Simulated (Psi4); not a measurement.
CH$_{3}$O$_{2}$ (SMILES OC=[OH+]), charge +1, singlet, at a GFN2-xTB geometry.

The Psi4 input:
```
memory 2 GB

molecule mol {
1 1
  O    -1.054347   -0.407455   -0.125618
  C    -0.104443    0.404061   -0.046834
  O     1.111948    0.184612    0.151448
  H    -0.915581   -1.376923   -0.029918
  H    -0.378179    1.463063   -0.169580
  H     1.459610   -0.727763    0.273866
}

set basis def2-sv(p)
set reference rks

energy('pw6b95')
print_variables()
```

### Question
Predict the total energy from PW6B95/def2-SV(P) (Psi4 1.11).

### Answer
-190.0990 Eh

### Question
What is the computed number of basis functions (PW6B95/def2-SV(P))?

### Answer
48

### Question
Give the nuclear repulsion energy at the level PW6B95/def2-SV(P).

### Answer
78.4173 Eh
